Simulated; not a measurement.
Isoelectronic series with 2 electrons, each ion in its NIST ground configuration. Method: scalar-relativistic Kohn-Sham, PBE, spin-polarised, spherical densities, finite nucleus; Fermi nuclear charge, rms radius of each element as measured or else 0.836 A^(1/3) + 0.57 fm; computed with a radial shooting solver on a logarithmic mesh with Libxc functionals. Total energies (hartree) and orbital eigenvalues (eV) (* marks an orbital that is empty in some or all of the ions):

ion     configuration  E (hartree)        2s*         1s
La55+            [He]   -3364.3346  -11124.33  -44881.62
Nd58+            [He]   -3750.0514  -12440.74  -50074.55
Eu61+            [He]   -4160.4120  -13846.39  -55601.35
Dy64+            [He]   -4596.3638  -15345.28  -61474.74
Tm67+            [He]   -5058.9451  -16941.84  -67708.68
Hf70+            [He]   -5549.2011  -18640.82  -74317.23
Re73+            [He]   -6068.4955  -20447.92  -81318.70
Pt76+            [He]   -6618.1733  -22369.23  -88731.17
Tl79+            [He]   -7199.8535  -24411.81  -96576.39
Po82+            [He]   -7815.2577  -26583.47  -104877.5
Fr85+            [He]   -8466.3333  -28893.04  -113660.6
Th88+            [He]   -9155.5254  -31351.21  -122958.6
Np91+            [He]   -9885.8661  -33970.87  -132812.0
Cm94+            [He]  -10659.5325  -36763.67  -143250.2
Es97+            [He]  -11480.5231  -39746.85  -154326.8
No100+           [He]  -12352.5544  -42938.18  -166091.4

Timing: 16 timed runs behind this needed 0.07 to 0.09 s of wall time each (median 0.08 s), on one thread (processor not recorded).
